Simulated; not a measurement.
The fluorine ion F0.5+, configuration [He] 2s2 2p(up 2.5, down 2) (fractional occupations, a model configuration).

Method: non-relativistic Kohn-Sham, PBE, spin-polarised, spherical densities, point nucleus; computed with a radial shooting solver on a logarithmic mesh with Libxc functionals.

Energy parts (hartree):
part                      energy
total                  -99.37738
kinetic                 99.13627
electron-nucleus      -235.36949
Hartree                 46.82651
exchange-correlation    -9.97067

Orbitals (lengths in bohr, moments of r in powers of bohr; <r^-3> diverges for s and p1/2):
| orbital | occ. | eigenvalue (hartree) | <1/r> | <r> | <r^-3> |
|---|---|---|---|---|---|
| 1s up | 1 | -24.71262 | 8.612 | 0.1766 | - |
| 1s down | 1 | -24.69878 | 8.615 | 0.1765 | - |
| 2s up | 1 | -1.41688 | 1.487 | 0.9819 | - |
| 2s down | 1 | -1.38357 | 1.479 | 0.9872 | - |
| 2p up | 2.5 | -0.72277 | 1.330 | 1.032 | 8.460 |
| 2p down | 2 | -0.69004 | 1.317 | 1.045 | 8.314 |

The highest occupied level is 2p down at -18.777 eV. The electron density at the nucleus is 451 e/bohr^3. Spin moment in Bohr magnetons: 0.5. The density falls to 0.001 e/bohr^3 at r = 2.92 bohr. Virial ratio -V/T = 2.00243. Summed over all electrons, <r^2> = 8.778 bohr^2, which gives a Langevin (diamagnetic) susceptibility term of -6.95 x 10^-6 cm^3/mol. The spin density at the nucleus is -0.0003 e/bohr^3 (1s -0.1451, 2s 0.1448), a Fermi contact field of -0.0144 T.

Run time: the run behind this took 0.11 s (wall time) on one thread (processor not recorded).
